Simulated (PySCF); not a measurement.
TDDFT excited states: C2H10B4Si

Compound: C₂H₁₀B₄Si.
Structure used (PBE0-D3(BJ)/def2-SVP), in Å, numbered top down from 1:
```
atom  x, y, z in Å
C1    -0.4105   -1.1316   -0.6540
B2    -0.6659    0.0796    0.2455
B3     1.4718    0.2727   -1.4952
B4     0.6379    1.2035   -0.2263
B5     1.0198   -0.4639    0.0657
C6     0.6884   -1.0336   -1.5469
H7    -0.8286   -2.1178   -0.4319
Si8   -1.8361    0.1795    1.8740
H9    -2.5374    1.5006    1.9626
H10   -1.0605    0.0003    3.1424
H11   -2.8860   -0.8892    1.8373
H12    2.5489    0.5200   -1.9593
H13    0.9864    2.2071    0.3257
H14    1.7285   -0.9686    0.8867
H15    1.1004   -1.9462   -1.9878
H16   -0.6982    1.2264   -0.4165
H17    0.7125    1.3606   -1.5615
```

Computed with PySCF 2.14.0, density-fitted response routines, TDDFT wB97X-D/def2-SVPD, vertical, gas phase, core orbitals frozen in the response.

Predict the UV-vis stick spectrum at this level.

```csv
state,E (eV),ν̃ (cm⁻¹),f,|μ| (D),"main configurations (H = HOMO, L = LUMO)"
S1,6.09,49100,0.081,1.87,H→L (91%)
S2,6.41,51720,0.106,2.09,H→L+1 (91%)
S3,6.86,55290,0.012,0.67,H-1→L (89%)
S4,7.31,58960,0.016,0.75,H-1→L+1 (84%)
S5,7.51,60590,0.022,0.88,"H→L+3 (44%), H→L+2 (37%)"
S6,7.64,61590,0.0009,0.17,"H→L+2 (42%), H→L+3 (39%), H→L+5 (8%)"
S7,7.87,63440,0.0013,0.21,"H-5→L (45%), H-2→L (19%), H-4→L (19%)"
S8,8.02,64730,0.060,1.41,"H-4→L (34%), H-3→L (34%)"
S9,8.10,65350,0.016,0.73,"H→L+4 (55%), H→L+7 (14%)"
S10,8.14,65660,0.035,1.06,"H-2→L+1 (22%), H-4→L+1 (14%), H-2→L (13%)"
```

Triplets (Tamm–Dancoff): T1 5.07 eV, H→L (93%); T2 5.62 eV, H→L+1 (84%); T3 6.31 eV, H-1→L (62%), H-1→L+1 (29%); T4 6.47 eV, H-4→L (46%), H-3→L (26%), H-2→L (8%).

The lowest singlet lies at 6.09 eV (204 nm, ultraviolet) and is of moderate strength; its leading configuration is HOMO→LUMO (91%). The most intense listed level is S2 at 6.41 eV (193 nm, f = 0.106), 0.32 eV above S1. Löwdin shares by element: HOMO boron 48% or more, carbon 14% or more (atoms not listed hold the other 38%); LUMO carbon 42%, boron 21% or more (atoms not listed hold the other 36%). Of the 10 states listed, 8 reach f = 0.01 and none stays under 0.0005. Orbital energies (eV): HOMO-3 -11.37, HOMO-2 -11.28, HOMO-1 -10.40, HOMO -9.54, LUMO 1.03, LUMO+1 1.34, LUMO+2 1.86. The listed states span 2.05 eV. The vertical ionisation energy (ΔSCF) is 9.59 eV, 1.44 eV above S10. Only the lowest 10 singlets were computed, as vertical energies without vibronic structure.

One conformer stands for the species.

The TDDFT wB97X-D/def2-SVPD run behind this (17 atoms in its input) needed 2.3 min (wall time) on one thread of Arm Neoverse V1, with a peak memory of 1.2 GiB. The host was shared with other jobs.
